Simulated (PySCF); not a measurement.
# `BrC1=C[C@H]2C=C[C@@H]1C=C2`, C$_{8}$H$_{7}$Br

Cartesian coordinates in Å; atom numbers follow the order of the lines, from 1:
```xyz
16

Br    2.227   -0.798    1.467
C     0.603   -0.501    0.587
C    -0.564   -1.065    0.894
C    -1.682   -0.591   -0.036
C    -1.211   -0.906   -1.460
C    -0.037   -0.353   -1.755
C     0.543    0.465   -0.597
C    -0.528    1.494   -0.223
C    -1.701    0.938    0.069
H    -0.736   -1.779    1.700
H    -2.648   -1.050    0.208
H    -1.808   -1.526   -2.131
H     0.492   -0.442   -2.704
H     1.518    0.910   -0.822
H    -0.306    2.562   -0.214
H    -2.605    1.476    0.357
```

Theory: PySCF, TDDFT CAM-B3LYP/aug-cc-pVDZ excited states, vertical, gas phase. Geometry: PBE0-D3(BJ)/def2-SVP.

The calculation is non-relativistic, which matters for the atoms heavier than Zn.

Give the one- and two-photon strengths of the lowest singlets.

δ for parallel linear polarisation; σ at the peak of a Lorentzian of half width 0.1 eV, single beam; Ω is circular over linear.
| state | E (eV) | f | photon λ (nm) | δ (au) | σ (GM) | Ω | main |
| --- | --- | --- | --- | --- | --- | --- | --- |
| S1 | 4.78 | 0.000 | 518 | 1.98 | 0.02 | 1.50 | HOMO→LUMO+1 0.85 |
| S2 | 4.91 | 0.010 | 505 | 6.9 | 0.06 | 0.52 | HOMO→LUMO+2 0.90 |
| S3 | 5.34 | 0.000 | 464 | 1 | 0.01 | 1.50 | HOMO→LUMO 0.47, HOMO→LUMO+6 0.24 |
| S4 | 5.66 | 0.006 | 438 | 48 | 0.56 | 1.50 | HOMO→LUMO 0.38, HOMO→LUMO+6 0.22 |
| S5 | 5.98 | 0.006 | 415 | 12.7 | 0.17 | 1.50 | HOMO−1→LUMO+1 0.37, HOMO→LUMO+3 0.28 |
| S6 | 6.06 | 0.005 | 409 | 15.5 | 0.21 | 0.12 | HOMO−1→LUMO+2 0.46, HOMO−2→LUMO+1 0.38 |

Among these, the strongest one-photon state is S2, the strongest two-photon state S4, with a dipole change of 1.0 D (relaxed, norm of the difference vector).

Timing: the PySCF run behind this (16 atoms in its input) needed 57 s on one thread of AMD EPYC 9R45. The host was shared, so the time is rough.
